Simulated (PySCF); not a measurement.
Electronic structure of Ra⁷¹⁺ (radium, charge +71) at the PBE0 level

Configuration: [Ne] 3s2 3p5, 2P determinant. All numbers are calculated (PySCF 2.14, the spin-free X2C one-electron Hamiltonian (Gaussian nucleus), in an even-tempered Gaussian basis (17 s from 23 bohr⁻², ratio 2.5; 13 p from 30 bohr⁻², ratio 2.5; 4 d from 120 bohr⁻², ratio 2.7; 4 f from 180 bohr⁻², ratio 2.7)).

```json
{
  "Total energy": "-18876.14 hartree",
  "One-electron energy": "-20411.97 hartree",
  "Hartree (Coulomb) energy": "1761.84 hartree",
  "Exchange-correlation energy": "-226.00 hartree",
  "⟨S²⟩": "0.7501",
  "⟨L²⟩": "2.000",
  "Sum of ⟨r⟩": "1.512 bohr",
  "Sum of ⟨r²⟩": "0.2092 bohr²",
  "Traceless quadrupole moment −½Σ⟨3z² − r²⟩ along its main axis": "0.0102 e·bohr²"
}
```

```
shell  electrons  mean orbital energy (eV)  spread (eV)  rms radius, mean of both spins (bohr)
 1s α          1                 -110041.0            0                                 0.0163
 1s β          1                 -110034.9            0                                 0.0163
 2s α          1                  -25062.8            0                                 0.0655
 2s β          1                  -25058.8            0                                 0.0655
 2p α          3                  -22191.2       13.729                                 0.0609
 2p β          3                  -22184.6        1.278                                 0.0609
 3s α          1                   -9925.7            0                                  0.158
 3s β          1                   -9906.7            0                                  0.158
 3p α          3                   -9089.0       19.509                                  0.160
 3p β          2                   -9075.2            0                                  0.160
```

Spin-orbit coupling, absent here, splits the open shell strongly.

Densities and radii are taken from the X2C orbitals without a picture-change correction, which distorts them close to the nucleus.
